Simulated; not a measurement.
# Which is lower?

Two relaxed structures of C$_{2}$H$_{6}$BN, closed shell (PBE0-D4/def2-TZVP; forces vanish, vibrations not checked).

A:

B1  (-1.072, 1.319, -1.201)
C2  (-0.003, 0.435, -0.500)
N3  (-0.351, -0.320, 0.468)
C4  (0.653, -1.126, 1.101)
H5  (-0.765, 2.037, -2.107)
H6  (-2.200, 1.270, -0.819)
H7  (1.054, 0.445, -0.819)
H8  (0.349, -2.175, 1.039)
H9  (0.678, -0.879, 2.167)
H10  (1.657, -1.007, 0.671)
(Å)

B:

```
10
angstrom
B 0.4449 0.3001 -1.3823
C -0.8660 0.7550 -0.6633
N 0.2124 -0.0711 -0.1160
C 0.4377 -0.6982 1.1393
H -0.9730 1.7558 -0.2404
H -1.8206 0.2545 -0.8365
H 1.2057 0.2291 -2.2867
H -0.3598 -1.4139 1.3653
H 0.4622 0.0425 1.9456
H 1.3910 -1.2297 1.1227
```

Program: an electronic-structure code. Basis: def2-TZVPP. Cores are frozen in the correlated methods. B3LYP uses VWN-RPA correlation.

**Question.** Which structure is lower at CCSD(T), and by how much? (To be estimated.)

**Answer.** Computed: B, by 0.564 eV (electronic energy, against the other). By their contacts, A is C₂H₆BN ([BH2][CH][N][CH3]) and B is C₂H₆BN ([CH3][N]1[BH][CH2]1).

All methods give the same order:

```json
{"method": "PBE-D4", "E(B) − E(A) (eV)": "-0.768"}
{"method": "r2SCAN-D4", "E(B) − E(A) (eV)": "-0.718"}
{"method": "PBE0-D4", "E(B) − E(A) (eV)": "-0.801"}
{"method": "B3LYP-D4", "E(B) − E(A) (eV)": "-0.581"}
{"method": "wB97M-V", "E(B) − E(A) (eV)": "-0.702"}
{"method": "HF", "E(B) − E(A) (eV)": "-0.314"}
{"method": "MP2", "E(B) − E(A) (eV)": "-0.710"}
{"method": "CCSD", "E(B) − E(A) (eV)": "-0.561"}
{"method": "CCSD(T)", "E(B) − E(A) (eV)": "-0.564"}
```

No T1 diagnostic of these runs exceeds 0.014. The restricted Hartree–Fock reference is unstable towards an unrestricted one at one or more of these structures.

Labels in which every atom is bracketed show which atoms are joined, not bond orders.

For scale, one of the runs: CCSD(T)/def2-TZVPP, 208 basis functions, launched by `dft run in.yaml --threads 2 --pin off --events-out ev --progress --plain --max-ram 4352MiB`. The run took 54 s on 2 CPU threads of an AMD EPYC 7B13 (shared host), with 3 GiB of host memory at its peak.
